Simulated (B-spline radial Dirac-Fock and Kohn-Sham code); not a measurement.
# The K-LL Auger spectrum of Sg⁸⁰⁺

System: the Sg⁸⁰⁺ ion, configuration [Ar] 3d8 (predicted ground configuration).

The computed values come from a radial B-spline solver: Dirac-Fock (average of configuration) total-energy differences with a finite nucleus, the Breit interaction including its frequency dependence, and self-energy and vacuum-polarisation corrections. The two-hole levels come from diagonalising the Coulomb interaction among the jj configurations; intensities are independent-particle Coulomb rates. Kinetic energies are from the vacuum level. Correlation energy is missing from these numbers. Open outer shells are spectators and are not coupled to the holes. The rates lack the Breit term, which in heavy atoms raises K-L1L1 and K-L1L2. Labels follow the leading weight; the literature often keeps the label of the LS limit.

```
kinetic energy (eV)  J  leading jj holes (weight)  leading LS term (weight)  intensity (%)
            92497.6  0                L1L1 (1.00)                ¹S0 (1.00)           19.6
            93477.5  1                L1L2 (1.00)                ³P1 (0.66)           30.3
            93542.5  0                L1L2 (1.00)                ³P0 (1.00)            6.6
            94314.0  0                L2L2 (1.00)                ³P0 (0.66)            2.1
           101423.1  1                L1L3 (1.00)                ¹P1 (0.66)            8.4
           101557.8  2                L1L3 (1.00)                ³P2 (1.00)            3.1
           102398.0  2                L2L3 (1.00)                ¹D2 (0.67)           23.7
           102434.3  1                L2L3 (1.00)                ³P1 (1.00)            0.3
           110331.2  0                L3L3 (1.00)                ¹S0 (0.66)            0.4
           110409.7  2                L3L3 (1.00)                ³P2 (0.67)            5.5
```

The strongest line, by its leading LS label ³P1, lies at 93477.5 eV. The mean weight of the leading component is 1.00 in jj and 0.80 in LS coupling, so jj labels describe these levels better.
